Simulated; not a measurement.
A set of 12 reactions (ligand exchange), with CCSD(T)/CBS values in kJ/mol:

```json
{"reaction": "`B[NH][GeH]([CH3])[F]` + `OB[SiH3]` → `BOB[SiH3]` + `[CH3][GeH]([NH2])[F]`", "ΔE": "32.4"}
{"reaction": "`CC1=[C]([AlH2])N1` + CH₃OH → `C[O][AlH2]` + `CC1=CN1`", "ΔE": "-76.8"}
{"reaction": "`O[SiH2]C[SiH](O)O` + `FBS` → `O[SiH2]SBF` + `C[SiH](O)O`", "ΔE": "-46.1"}
{"reaction": "`OP[SiH2][GaH2]` + `C=N` → `C=[N][GaH2]` + `OP[SiH3]`", "ΔE": "26.6"}
{"reaction": "`Cl[SiH2]S[SiH2]Cl` + `BN[SiH2][SiH3]` → `BN([SiH2][SiH3])[SiH2]Cl` + `S[SiH2]Cl`", "ΔE": "9.7"}
{"reaction": "`BSC(O)OC` + `O[SiH2]F` → `BO[SiH2]F` + `COC(O)S`", "ΔE": "-22.1"}
{"reaction": "`OP[SiH2][GaH2]` + `O[Si](O)(O)O` → `O[Si](O)(O)[O][GaH2]` + `OP[SiH3]`", "ΔE": "-40.8"}
{"reaction": "`C[CH2][AlH][O][SiH3]` + `O[SiH](O)Br` → `O[SiH](Br)O[SiH3]` + `C[CH2][AlH][OH]`", "ΔE": "5.1"}
{"reaction": "`OCSP` + H₂Te → `P[TeH]` + `OCS`", "ΔE": "-15.7"}
{"reaction": "`C[Si@H](N)[Si@@H](N)F` + CH₃NH₂ → `CN[SiH](C)N` + `N[SiH2]F`", "ΔE": "-82.7"}
{"reaction": "`[SiH3]C[SiH]1CO1` + `N[SiH](F)Br` → `F[SiH](Br)N[SiH3]` + `C[SiH]1CO1`", "ΔE": "-50.7"}
{"reaction": "`BOB[SiH3]` + `[SiH3]S` → `[SiH3]BS[SiH3]` + `BO`", "ΔE": "1.1"}
```

Isolated molecules relaxed with PBE0-D4/def2-TZVP; ΔE leaves out vibrations. CCSD(T)/CBS adds triple-zeta CCSD(T) − MP2 to the extrapolated MP2 energy (def2 sets, frozen cores). This one scheme is used for every species. Functionals use def2-TZVPP. B3LYP here is the variant with VWN-RPA as its local correlation; programs differ in this. def2 core potentials past Kr. For Br, Ga, Ge, Te outer-core shells are correlated without core-valence functions, which leaves a few kJ/mol of doubt a bond. Scalar relativity is left out up to krypton. One conformer a species, not always the lowest. Close contacts that the SMILES don't draw, and that count in the energies: Ga···O 2.19 Å in `OP[SiH2][GaH2]`; Ga···O 2.20 Å in `O[Si](O)(O)[O][GaH2]`.

(1) Give the mean, mean absolute and largest difference (level minus CCSD(T)/CBS, kJ/mol) for: PBE-D4, B3LYP-D4, ωB97M-V, PBE, PBE0, B3LYP, HF/def2-TZVPP, MP2/def2-TZVPP, CCSD/def2-TZVPP, CCSD(T)/def2-TZVPP, HF/def2-QZVPP, MP2/def2-QZVPP, SCS-MP2/def2-QZVPP, HF/CBS(def2). (Estimate.)

The largest T1 diagnostic in the set is 0.017, for `C=[N][GaH2]` (customary mark 0.02).

CCSD(T)/CBS is a level of theory with its own doubt, and the functionals carry their triple-zeta basis error, so these figures describe this set and don't rank the functionals.

## Answers

(1) The calculation gave: 
| level | mean | mean absolute | largest |
| --- | --- | --- | --- |
| PBE-D4 | 7.5 | 9.9 | 22.5 |
| B3LYP-D4 | 0.9 | 2.5 | -7.7 |
| ωB97M-V | 1.0 | 2.0 | 4.7 |
| PBE | 6.5 | 9.3 | 21.2 |
| PBE0 | 4.8 | 5.9 | 13.5 |
| B3LYP | -0.8 | 4.0 | -17.0 |
| HF/def2-TZVPP | -8.1 | 14.2 | 30.8 |
| MP2/def2-TZVPP | -1.5 | 2.6 | -8.0 |
| CCSD/def2-TZVPP | -0.9 | 3.0 | -7.0 |
| CCSD(T)/def2-TZVPP | 0.5 | 1.9 | -4.2 |
| HF/def2-QZVPP | -9.2 | 15.5 | 32.5 |
| MP2/def2-QZVPP | -2.2 | 2.7 | -8.5 |
| SCS-MP2/def2-QZVPP | -4.1 | 4.8 | -12.0 |
| HF/CBS(def2) | -9.3 | 15.7 | 32.7 |

Wall-clock times of runs on species here (3 to 15 atoms): PBE-D4/def2-TZVPP single point (45 runs), 0.3 to 11 s each on 2 to 4 threads, plus one NVIDIA H100 GPU for 5 of the runs; B3LYP-D4/def2-TZVPP single point (45 runs), 0.35 to 23 s each on 2 to 4 threads, plus one NVIDIA H100 GPU for 5 of the runs; wB97M-V/def2-TZVPP single point (45 runs), 0.95 to 26 s each on 2 to 4 threads, plus one NVIDIA H100 GPU for 5 of the runs; MP2/def2-QZVPP single point (38 runs), 3.1 to 48 s each on 2 to 4 threads, plus one NVIDIA H100 GPU for 7 of the runs; PBE0-D4/def2-TZVP relaxation (45 runs), 1.4 s to 4.5 min each on 2 to 4 threads, plus one NVIDIA H100 GPU for 7 of the runs; PBE0-D4/def2-TZVP vibrational analysis (34 runs), 1.5 s to 4.8 min each on 2 to 4 threads, plus one NVIDIA H100 GPU for 2 of the runs. They ran on various AMD EPYC, Arm Neoverse and Intel Xeon processors (where recorded). Some hosts and some GPUs were shared, so the times are rough. The program was a development build.
